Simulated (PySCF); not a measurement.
Screening by computed properties: pick the candidate that meets the target.

Species are written as SMILES; each is one conformer at its optimised geometry, gas phase, non-relativistic unless stated. Electronic properties by PySCF.

The conformers computed, where there is a choice (atom-mapped SMILES and torsion angles):
- `[CH3:1][O:2][CH2:3][SiH3:4]`: C1–O2–C3–Si4 179°
- `[CH3:1][SiH:2]([CH3:3])[OH:4]`: H–O4–Si2–C1 64°
- `[F:1][CH:2]([F:3])[C:4]1=[CH:5][CH:6]=[CH:7][C:8]12[CH2:9][CH2:10]2`: F1–C2–C4–C5 119°
- `[CH:1]#[C:2][C+:3]([CH3:4])[CH2:5][CH3:6]`: C2–C3–C5–C6 180°

Task: Wanted: HOMO–LUMO gap between 9 eV and 10.5 eV (CAM-B3LYP/def2-SVPD) and smallest rotational constant above 1.3 GHz (PBE0-D3(BJ)/def2-SVP), at PBE0-D3(BJ)/def2-SVP geometries. Which candidate meets both?
A. `COC[SiH3]`
B. `FC(F)C1=CC=CC12CC2`
C. `C#C[C+](C)CC`
D. `C[SiH](C)O`

Result: A. Computed values:
```
           species  HOMO–LUMO gap  smallest rotational constant
      C#C[C+](C)CC        7.36 eV                     1.732 GHz
FC(F)C1=CC=CC12CC2        7.82 eV                     0.953 GHz
         COC[SiH3]       10.29 eV                     2.391 GHz
        C[SiH](C)O       10.66 eV                     3.352 GHz
```

Wall-clock times with 12 to 18 atoms in the input: PBE0-D3(BJ)/def2-SVP geometry optimisation (4 runs), 11 s to 2.9 min each; TDDFT CAM-B3LYP/def2-SVPD (4 runs), 42 s to 2.6 min each. They ran on one thread of Arm Neoverse N1 (where recorded). Each time covers all that its run computed. Some hosts were shared with other jobs.
